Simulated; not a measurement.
Reactions of ClH₄InOSi (`[SiH3][O][InH][Cl]`).

Isolated molecules relaxed with PBE0-D4/def2-TZVP; ΔE leaves out vibrations. CBS: MP2 limit from def2 TZ/QZ plus the TZ coupled-cluster correction, frozen cores. This one scheme is used for every species, atoms too. For atomizations the MP2-based limit and the directly extrapolated one differ by several kJ/mol either way, and by 10 to 25 for some Ge, Se and Sn compounds, so smaller differences from it don't rank the levels. Double bonds are as drawn, so ΔE can hold a change between cis and trans. No spin–orbit coupling; open shells (•) take unrestricted orbitals. Spin–orbit coupling would lower the free atoms: a little for Cl, O, Si; strongly for In. def2 core potentials past Kr. Bonds to Ga, Ge, In are less sure, by a few kJ/mol each and by 10 to 20 or more in all where they break to atoms, as the def2 sets lack core-valence functions. Scalar relativity is left out up to krypton. Each species was taken in one conformer, which may not be the lowest.

Order these by ΔE at CCSD(T)/CBS, lowest first. (An estimate is asked.)
A. `[SiH3][O][InH][Cl]` → Cl• + 4 H• + In• + O• + Si•
B. `[SiH3][O][InH][Cl]` + `C/C=C/CO` → `OC/C=C/[SiH3]` + `C[O][InH][Cl]`
C. `[SiH3][O][InH][Cl]` + H₂ → `[Cl][InH2]` + `O[SiH3]`
D. `[SiH3][O][InH][Cl]` + `CC/C=C\CC` → `C[CH2][InH][O][SiH3]` + `CC/C=C\Cl`
E. `[SiH3][O][InH][Cl]` + `[CH3][GeH2][GeH3]` → `[CH3][InH][O][SiH3]` + `[Cl][GeH2][GeH3]`
F. `[SiH3][O][InH][Cl]` + `O[Si]O[SiH3]` → `[SiH3][O][In]([Cl])[O][SiH3]` + `O[SiH]`
G. `[SiH3][O][InH][Cl]` + H• → `[SiH3][O][In][Cl]`• + H₂
H. `[SiH3][O][InH][Cl]` + `CC(C)[NH][GaH][F]` → `CC(C)[NH][InH][Cl]` + `[F][GaH][O][SiH3]`

G (-1.58 eV), H (+0.02 eV), C (+0.39 eV), E (+0.53 eV), F (+1.54 eV), D (+1.65 eV), B (+1.80 eV), A (+24.51 eV).

Largest T1 diagnostic: 0.019, for `[SiH3][O][In][Cl]`•.

Wall-clock times of runs on species here (2 to 18 atoms): PBE0-D4/def2-TZVP relaxation (20 runs), 0.15 to 79 s each on 2 to 4 threads, plus one NVIDIA H100 GPU for 7 of the runs; PBE0-D4/def2-TZVP vibrational analysis (16 runs), 0.15 s to 3.1 min each on 2 to 4 threads, plus one NVIDIA H100 GPU for 3 of the runs. They ran on various AMD EPYC, Arm Neoverse and Intel Xeon processors (where recorded). Some hosts and some GPUs were shared, so the times are rough. The program was a development build.
